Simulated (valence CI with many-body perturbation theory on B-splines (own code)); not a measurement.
**Sensitivity of CI+MBPT for Og¹¹³⁺**

Calculated by relativistic CI+MBPT: three valence electrons over a frozen Dirac-Fock core [He], a basis of 6 s, 6 p, 5 d, 3 f, 1 g functions for each j, with the one-electron correlation potential Σ1 (screened to all orders), the two-electron term Σ2, the three-electron term Σ3, Breit, model QED; selected single and double excitations, second order for the rest, scaled by the run's own slope (own B-spline code, finite nucleus).

No measured spectrum was set against this ion. As an estimate, large intervals hold to a few tenths of a per cent, small ones and those within an open d or f shell to about a per cent. The start configuration was taken from a lighter ion of the sequence.

The reference run has the lowest level (2s^2 2p1/2) J=1/2 and an ionisation energy of 62383.5 eV. Its largest variational space holds 3092 state functions.

Levels are named by their leading jj configuration (3d3/2^4 stands for four electrons in 3d with j = 3/2), which in mixed levels can hold well under half, so a name can repeat and another be missing. Letters in brackets count levels of one name in rising energy.

Changed runs:
A. box radius (bohr) 0.512 → 1.13; logarithmic knot step 0.27 → 0.2
B. Breit term on → off
C. scale of Σ1 1 → 1.1
D. correlating orbitals by l 3 3 3 2 1 → 2 2 1 1 0; natural orbitals for correlation on → off (bad on purpose)

Excitation energies of the reference run in × 10³ cm⁻¹, and shifts in cm⁻¹:

| Level | Reference | A | B | C | D |
| --- | --- | --- | --- | --- | --- |
| (2s 2p1/2^2) J=1/2 | 3198.6 | -241 | -1158915 | -1091 | +4588 |
| (2s^2 2p3/2) J=3/2 | 125396 | -136 | +1363325 | +1129 | -21999 |
| (2s 2p1/2 2p3/2) J=3/2 [a] | 126782 | -338 | +469020 | +86 | -25521 |
| (2s 2p1/2 2p3/2) J=5/2 | 126997 | -353 | +950958 | +84 | -26564 |
| (2s 2p1/2 2p3/2) J=3/2 [b] | 128391 | -350 | +637970 | +85 | -20105 |
| (2s 2p1/2 2p3/2) J=1/2 | 128460 | -356 | +481978 | +85 | -21708 |
| (2p1/2^2 2p3/2) J=3/2 | 131600 | -495 | -555245 | -947 | -13876 |
| (2s 2p3/2^2) J=5/2 | 252654 | -451 | +2127385 | +1281 | -38155 |
| (2s 2p3/2^2) J=1/2 | 254484 | -455 | +1704057 | +1282 | -31132 |
| (2s 2p3/2^2) J=3/2 | 254522 | -456 | +1891150 | +1282 | -31505 |
| (2p1/2 2p3/2^2) J=3/2 | 256014 | -598 | +1019176 | +172 | -36151 |
| (2p1/2 2p3/2^2) J=5/2 | 256057 | -598 | +1368148 | +171 | -33969 |
| Ionisation energy (eV) | 62383.5 | -0.018 | +203.7 | +0.16 | -4.5 |

Run times: 5 timed runs behind this took 3.8 to 5.4 s of wall time each (median 4.4 s), on one thread of Arm Neoverse V1. The hosts were shared with other jobs, which can slow a run.
